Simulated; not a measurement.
Predict a relaxed structure of Mo2(Me)6 (C₆H₁₈Mo₂), charge 0, singlet, at r2SCAN-D4/def2-SVP.


```xyz
26

Mo   -0.1616    0.1265    1.0863
C     1.6348    0.9614    1.7793
C    -1.8121    1.4172    1.2108
C    -0.5381   -1.8190    1.7787
Mo    0.1628   -0.1264   -1.0862
C    -1.2997    1.0934   -1.9688
C    -0.1168   -2.1814   -1.4096
C     2.1333    0.5289   -1.3903
H     1.7012    1.9915    1.3771
H     2.5526    0.4302    1.4734
H     1.5946    1.0178    2.8846
H    -1.7238    2.3457    0.6205
H    -1.9789    1.6744    2.2750
H    -2.7010    0.8728    0.8366
H    -1.3327   -2.3586    1.2345
H    -0.8029   -1.7649    2.8528
H     0.3917   -2.4113    1.6743
H    -2.3291    0.9232   -1.6085
H    -1.2667    0.9450   -3.0659
H    -1.0446    2.1484   -1.7485
H     0.1197   -2.4071   -2.4678
H    -1.1833   -2.4181   -1.2285
H     0.4806   -2.8389   -0.7544
H     2.8087   -0.2065   -0.9105
H     2.3728    1.5194   -0.9664
H     2.3382    0.5364   -2.4786
```
 This is one stationary point.

In the def2 sets Mo takes a core potential; there is no spin–orbit coupling. The restricted singlet is unstable towards broken spin symmetry in Hartree–Fock (as tested in another run); at r2SCAN-D4/def2-SVP this wasn't settled. The relaxation made no stability test and no search for a lower SCF solution.

The r2SCAN-D4/def2-SVP relaxation behind this (26 atoms in its input) took 91 s on 4 threads of Arm Neoverse V1. The command was `dft run in.yaml --threads 4 --pin off --events-out ev --progress --plain --max-ram 6963MiB`. The host was shared, so the time is rough. The program was a development build.
